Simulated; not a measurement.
Final energies of bromine monochloride in kcal/mol relative to the state "singlet", each level at its own relaxed geometry (unnamed code in def2-TZVP; open shells unrestricted; singlets unrestricted at PBE, unrestricted at r2SCAN, unrestricted at B3LYP (VWN5), unrestricted at PBE0). Multiplicity 5 is not shown (unconverged, doubtful, dissociated or too high). A few starts can't show that the lowest structure is among them.

The multiplicity alone is fixed; the levels may sit in different spatial states of the open shells.

The structure taken as zero, at PBE0/def2-TZVP:

```xyz
2

Cl     1.0665     0.0000    -0.0067
Br    -1.0665     0.0000     0.0067
```
Charge 0, spin multiplicity 1.

```
state             ends at PBE0 as   PBE  r2SCAN  B3LYP (VWN5)        PBE0
-------  ------------------------  ----  ------  ------------  ----------
triplet  bonds of the start (C∞v)  35.0    35.6          36.4  (withheld)
singlet  bonds of the start (C∞v)   0.0     0.0           0.0         0.0
```

Question: Estimate the withheld PBE0 energies.

Answer: 
- triplet, PBE0: 40.6
